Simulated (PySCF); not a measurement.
Computed with PBE-D3(BJ)/def2-TZVP // PBE0-D3(BJ)/def2-TZVP (PySCF). Gas-phase values, no solvent. One relaxed conformer stands for a flexible species; it need not be the lowest. 

Reference species (SMILES): `C=CCN` (neutral, multiplicity 1).

The HOMO is -5.54 eV.

Changed species: `C1NCC1`.

Problem. Predict the effect on the HOMO.

Solution. the HOMO goes up by 0.50 eV, to -5.04 eV.
